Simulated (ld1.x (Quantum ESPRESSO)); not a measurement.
Building the PAW potential for Cf (PBE, fully relativistic).

ld1.x (Quantum ESPRESSO) 7.5 was run on this input:

```
&input
   title='Cf', zed=98., rel=2, dft='PBE', iswitch=3,
   config='[Rn] 5f10 6d0 7s2 7p0', rel_dist='average',
   nld=7, rlderiv=4.70, eminld=-2.0, emaxld=5.0, deld=0.02
 /
 &inputp
   pseudotype=3, lpaw=.true., tm=.true., lloc=-2, rcloc=1.95,
   nlcc=.true., rcore=1.15,
   which_augfun='BESSEL', rmatch_augfun=1.50,
   file_pseudopw='Cf.UPF', file_wfcaegen='ae.wfc', file_wfcncgen='nc.wfc', file_beta='beta', file_chi='chi', file_wfcusgen='us.wfc'
 /
8
7S  1  0   2.00   0.00  3.35  3.60  0.0
7S  1  0   0.00   0.10  3.35  3.60  0.0
7P  2  1   0.00   0.00  3.90  4.25  0.0
7P  2  1   0.00   0.25  3.90  4.25  0.0
6D  3  2   0.00   0.00  4.05  4.35  0.0
6D  3  2   0.00   1.15  4.05  4.35  0.0
5F  4  3  10.00   0.00  1.50  1.70  0.0
5F  4  3   0.00   1.60  1.50  1.70  0.0
 &test
   configts(1)='5f10 6d0 7s2 7p0'
 /
```

Command:

```bash
ld1.x < Cf.in > Cf.out
```

Output (shortened: banner, matrices, multipoles, cross overlaps and the repeated all-electron block are left out):

```
[... start of the log left out ...]
       Zero norm: self consistency problem; state:  5 (l=  0, j=0.5)
       Zero norm: self consistency problem; state:  5 (l=  0, j=0.5)
       Zero norm: self consistency problem; state:  5 (l=  0, j=0.5)
       Zero norm: self consistency problem; state:  5 (l=  0, j=0.5)
       Zero norm: self consistency problem; state:  5 (l=  0, j=0.5)
       Zero norm: self consistency problem; state:  5 (l=  0, j=0.5)
       Zero norm: self consistency problem; state:  5 (l=  0, j=0.5)
       Zero norm: self consistency problem; state:  5 (l=  0, j=0.5)
       Zero norm: self consistency problem; state:  5 (l=  0, j=0.5)
       Zero norm: self consistency problem; state:  5 (l=  0, j=0.5)
       Zero norm: self consistency problem; state:  5 (l=  0, j=0.5)
       Zero norm: self consistency problem; state:  5 (l=  0, j=0.5)
       Zero norm: self consistency problem; state:  5 (l=  0, j=0.5)
       Zero norm: self consistency problem; state:  5 (l=  0, j=0.5)
       Zero norm: self consistency problem; state:  5 (l=  0, j=0.5)
       Zero norm: self consistency problem; state:  5 (l=  0, j=0.5)
       Zero norm: self consistency problem; state:  5 (l=  0, j=0.5)
       Zero norm: self consistency problem; state:  5 (l=  0, j=0.5)
       Zero norm: self consistency problem; state:  5 (l=  0, j=0.5)
       Zero norm: self consistency problem; state:  5 (l=  0, j=0.5)
       Zero norm: self consistency problem; state:  5 (l=  0, j=0.5)
       Zero norm: self consistency problem; state:  5 (l=  0, j=0.5)
       Zero norm: self consistency problem; state:  5 (l=  0, j=0.5)
       Zero norm: self consistency problem; state:  5 (l=  0, j=0.5)
       Zero norm: self consistency problem; state:  5 (l=  0, j=0.5)
       Zero norm: self consistency problem; state:  5 (l=  0, j=0.5)
       Zero norm: self consistency problem; state:  5 (l=  0, j=0.5)
       Zero norm: self consistency problem; state:  5 (l=  0, j=0.5)
       Zero norm: self consistency problem; state:  5 (l=  0, j=0.5)

 %%%%%%%%%%%%%%%%%%%%%%%%%%%%%%%%%%%%%%%%%%%%%%%%%%%%%%%%%%%%%%%%%%%%%%%%%%%%%%
     Error in routine run_pseudo (1):
     Errors in PS-KS equation
 %%%%%%%%%%%%%%%%%%%%%%%%%%%%%%%%%%%%%%%%%%%%%%%%%%%%%%%%%%%%%%%%%%%%%%%%%%%%%%

     stopping ...
```

The run stopped because the pseudo-atom solver did not find the valence states with the expected number of nodes, which is the usual sign of a ghost state.

The run took about 1.2 s on one core of a shared server CPU.
